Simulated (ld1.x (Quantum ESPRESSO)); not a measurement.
Transferability test, PAW potential for zirconium (Zr)

* Element: zirconium (Zr)
* Generator: ld1.x (Quantum ESPRESSO) 7.5
* Type: PAW
* Functional: LDA (PZ)
* Relativity: fully relativistic
* Frozen core: [Kr]
* Valence charge: 4
* Reference configuration: 4d2 5s2 5p0
* Partial waves: 5s (bound): rcut 2.45, rcutus 3.30 bohr; 5s channel at 0.35 Ry: rcut 2.45, rcutus 3.30 bohr; 5p (bound, empty): rcut 3.70, rcutus 4.35 bohr; 5p channel at 3.1 Ry: rcut 3.70, rcutus 4.35 bohr; 4d (bound): rcut 2.35, rcutus 2.65 bohr; 4d channel at 1.1 Ry: rcut 2.35, rcutus 2.65 bohr
* Local potential: all-electron potential smoothed inside 3.95 bohr (lloc = -1)
* Core correction: Bessel-smoothed model core, default radius (core density twice the valence density)
* Augmentation charge: PSQ, inside the norm-conserving radii

Open shells are filled in proportion to 2j + 1 (rel_dist='average').

Energies are relative to the spin-unpolarised reference configuration 4d2 5s2 5p0; without spin polarisation the order of configurations can differ from experiment. Not all tests gave a result: 1 of 7 tests not solved or not reliable. Left out of the table: 4d3 5s1 5p0 (solver errors, printed error -66.7 eV). The frozen-core shift is the all-electron ΔE with the core orbitals held at their reference shape minus the fully relaxed ΔE.

| valence configuration | charge | ΔE all-electron (eV) | error AE − PS (meV) | frozen-core shift (meV) |
| --- | --- | --- | --- | --- |
| 4d2 5s1 5p0 | +1 | 7.352 | -1.9 | +1.9 |
| 4d2 5s0 5p0 | +2 | 20.593 | -20 | +20 |
| 4d1 5s0 5p0 | +3 | 43.411 | -382 | +382 |
| 4d2 5s1.5 5p0 | +0.5 | 2.971 | -0.3 | +0.3 |
| 4d3 5s0 5p0 | +1 | 7.810 | -41 | +40 |
| 4d1 5s2 5p0 | +1 | 7.821 | -82 | +95 |

Levels in the configuration 4d2 5s1 5p0:

```csv
level,all-electron (eV),pseudo (eV)
4d j=3/2,-10.273,-10.290
4d j=5/2,-10.131,-10.148
5s j=1/2,-10.222,-10.228
```

The ghost test of this file was not conclusive.

Timing: the run behind this took 3.3 s of wall time on one thread (processor not recorded).
